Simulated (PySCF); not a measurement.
Mapped SMILES: `[CH3:1][O:2][BH:3][O:4][CH:5]([CH3:6])[CH3:7]`; H(Xn) means a hydrogen on atom n.

PySCF 2.14.0 with density-fitted response routines calculation with PBE0-D3(BJ)/def2-SVP geometry, GIAO PBE0/pcSseg-1 shieldings and B3LYP/pcJ-1 coupling constants (spin–dipole term only in couplings to heteroatoms); a single conformation, no solvent model, rapidly exchanging positions averaged, non-relativistic Hamiltonian.

Task: Predict the 2D correlation tables (HSQC, COSY, HMBC).

Result: 

HSQC (one-bond C–H):
```
                δH            δC  $^{1}J$(C,H) (Hz)
      3.96 (H(C5))     70.2 (C5)                150
      3.72 (H(C1))     55.8 (C1)                148
1.36 (H(C6)/H(C7))  23.9 (C6/C7)                133
```

COSY cross peaks (|J| ≥ 2 Hz):
```
          δH                  δH  abs. J (Hz)  bonds
3.96 (H(C5))  1.36 (H(C6)/H(C7))          7.3      3
```

HMBC (two and three bonds, |J| ≥ 2.5 Hz):
```
                δH                    δC [abs. J in Hz]
      4.09 (H(B3))     70.2 (C5) [6.2], 55.8 (C1) [6.6]
1.36 (H(C6)/H(C7))  70.2 (C5) [3.5], 23.9 (C6/C7) [4.9]
```

Chemical shifts δ = σref − σ; $^{1}$H (31.27 ppm) and $^{13}$C (184.41 ppm) against TMS, all at this level.

Short H···H contacts in this conformer between protons four or more bonds apart (candidates for NOE cross peaks, intensity ∝ r⁻⁶): H(C1)···H(B3) 2.32 Å.

Hydrogens on boron are broadened and split by $^{11}$B (spin 3/2, 80 %) and 10B (spin 3). Unscaled 3J(H,H) at this level run about 10 % above measured values. Shifts are as computed. Against solution values, carbons near 30 ppm lie about +2 ppm off and those near 130 ppm about +5 ppm. Of 1309 compounds with measured shifts, 239 miss one by over three times the rms of a fit or turn the order of signals round; such compounds aren't used in these exercises.

Wall time of the runs with 18 atoms in the input: PBE0/pcSseg-1 NMR shielding, 39 s; B3LYP/pcJ-1 indirect spin-spin coupling, 2.5 min. They ran on one thread of Arm Neoverse N1. Each time covers all that its run computed. The hosts were shared with other jobs, which can slow a run.
